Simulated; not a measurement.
Computed with frozen-core CCSD(T)/def2-TZVPP // CAM-B3LYP-D3(BJ)/def2-TZVP. The geometry is that of the parent before the electron was removed.

Input:
```yaml
crystal:
  periodic: [false, false, false]
  atoms:
    - { symbol: In, position_ang: [0.000029, 0.000004, 0.000014] }
    - { symbol: H, position_ang: [-1.418088, -0.969932, -0.041441] }
    - { symbol: H, position_ang: [-0.131078, 1.713528, 0.013288] }
    - { symbol: H, position_ang: [1.549137, -0.743601, 0.028138] }
basis:
  gaussian: { orbitals: def2-TZVPP }
correlation:
  method: ccsd_t
total_charge: 1
magnetization:
  spin_polarized: true
  initial_magnetization: 1
```

Output:

```
WARN dft: RAYON_NUM_THREADS=2 ignored (pool sized by the plan → 2); use --threads N
Functional definition: HF
713 factors; integrals over basis functions are off by at most 5.8e-4 eV
mean field evaluation 1: about -5184.1002 eV, gradient 8.4e0 eV
mean field evaluation 2: about -5184.0994 eV, gradient 8.4e0 eV
mean field evaluation 4: about -5184.9895 eV, gradient 1.8e0 eV
mean field evaluation 8: about -5185.0696 eV, gradient 1.8e-1 eV
mean field evaluation 16: about -5185.0714 eV, gradient 2.6e-6 eV
mean field evaluation 32: about -5185.0640 eV, gradient 5.3e-2 eV
mean field evaluation 64: about -5185.0713 eV, gradient 6.0e-2 eV
mean field evaluation 96: about -5185.0710 eV, gradient 2.6e-2 eV
mean field evaluation 128: about -5185.0554 eV, gradient 2.2e-2 eV
mean field evaluation 160: about -5185.0713 eV, gradient 3.1e-6 eV
mean field -5185.07149631 eV, -190.5478629217 hartree, gradient 1.7e-6 eV, S^2 0.871660; 8 other end points of the search recorded, 0 dependent functions left out
determinant -5185.07149631 eV, -190.5478629217 hartree, with singles and doubles -5193.04779013 eV, -190.8409863130 hartree
determinant -5185.07140881 eV, -190.5478597062 hartree, with singles and doubles -5193.04770276 eV, -190.8409831024 hartree
determinant -5185.07129978 eV, -190.5478556994 hartree, with singles and doubles -5193.04758774 eV, -190.8409788752 hartree
determinant -5185.05516972 eV, -190.5472629305 hartree, with singles and doubles -5193.03217124 eV, -190.8404123295 hartree
determinant -5185.05504444 eV, -190.5472583265 hartree, with singles and doubles -5193.03206220 eV, -190.8404083224 hartree
determinant -5185.05493517 eV, -190.5472543111 hartree, with singles and doubles -5193.03197992 eV, -190.8404052987 hartree
determinant -5185.07149631 eV, -190.5478629217 hartree, with singles and doubles -5192.98576648 eV, -190.8387069859 hartree
determinant -5185.07140881 eV, -190.5478597062 hartree, with singles and doubles -5192.98568233 eV, -190.8387038937 hartree
determinant -5185.07129978 eV, -190.5478556994 hartree, with singles and doubles -5192.98557320 eV, -190.8386998832 hartree
determinant -5185.05516972 eV, -190.5472629305 hartree, with singles and doubles -5192.97569442 eV, -190.8383368445 hartree
determinant -5185.05504444 eV, -190.5472583265 hartree, with singles and doubles -5192.97558314 eV, -190.8383327552 hartree
determinant -5185.05493517 eV, -190.5472543111 hartree, with singles and doubles -5192.97549651 eV, -190.8383295715 hartree
4 core orbitals not correlated
reference -5185.07149631 eV, -190.5478629217 hartree; 8, 7 occupied and 80, 81 virtual orbitals, 713 factors
second order -7.53920772 eV of doubles, -0.00000000 eV of singles
cycle   1  -7.91427096 eV  change   -7.9e-7 eV  update   1.9e-6
perturbative correction -0.20495074 eV, -0.0075318009 hartree
Total energy: -5193.19071801 eV, -190.8462388158 hartree
```

Cost: very roughly 80 core-seconds.
